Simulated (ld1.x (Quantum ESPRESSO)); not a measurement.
# Cutoff test, Be, ultrasoft

ld1.x (Quantum ESPRESSO) 7.5 input, shortened:

```
&input
   title='Be', zed=4., rel=0, dft='PBE', iswitch=3,
   config='[He] 2s1 2p0'
 /
 &inputp
   pseudotype=3, tm=.true., lloc=-1, rcloc=2.70,
   nlcc=.false.,
   which_augfun='PSQ', rmatch_augfun=0.70
 /
4
1S  1  0   2.00   0.00  0.70  0.90  0.0
2S  2  0   1.00   0.00  0.70  0.90  0.0
2P  2  1   0.00   0.00  3.55  4.55  0.0
2P  2  1   0.00   0.30  3.55  4.55  0.0
 &test
   configts(1)='1s2 2s1 2p0'
 /
```

The pseudo-atom Hamiltonian at the reference potential is diagonalised in spherical Bessel functions j_l(qr) that vanish at 20 bohr, with q² up to the cutoff. All-electron valence levels (Ry): 1s -8.6558, 2s -1.0068, 2p -0.7186.

**Question.** How do the lowest levels (Ry) of each channel move with the cutoff, and are there ghosts?

**Answer.**

| cutoff (Ry) | s #1 | s #2 | s #3 | p #1 | d #1 | f #1 | Σ f·Δε (mRy) |
| --- | --- | --- | --- | --- | --- | --- | --- |
| 8 | -6.7751 | -0.7318 | -0.2079 | -0.7186 | -0.1728 | -0.0490 | 4036.5 |
| 15 | -7.9124 | -0.8090 | -0.2254 | -0.7186 | -0.1729 | -0.0490 | 1684.7 |
| 25 | -8.4343 | -0.8493 | -0.2342 | -0.7186 | -0.1729 | -0.0490 | 600.7 |
| 40 | -8.6190 | -0.8823 | -0.2416 | -0.7186 | -0.1729 | -0.0490 | 198.2 |
| 60 | -8.6526 | -0.9235 | -0.2508 | -0.7186 | -0.1729 | -0.0490 | 89.9 |
| 90 | -8.6553 | -0.9867 | -0.2652 | -0.7186 | -0.1729 | -0.0490 | 21.1 |
| 120 | -8.6556 | -1.0052 | -0.2694 | -0.7186 | -0.1729 | -0.0490 | 1.9 |
| 180 | -8.6558 | -1.0065 | -0.2697 | -0.7186 | -0.1729 | -0.0490 | 0.4 |
| 400 | -8.6558 | -1.0068 | -0.2698 | -0.7186 | -0.1729 | -0.0490 | 0.0 |

Result: no extra level below or beside the all-electron valence levels (s, p, d, f tested); 10 mRy is reached at 110 Ry and 1 mRy at 140 Ry.

Test run stopped at test 4 of 7 (negative rho), 3 before it not solved.

Run time: the calculation behind this took 1.1 s (wall time) on one thread (processor not recorded).
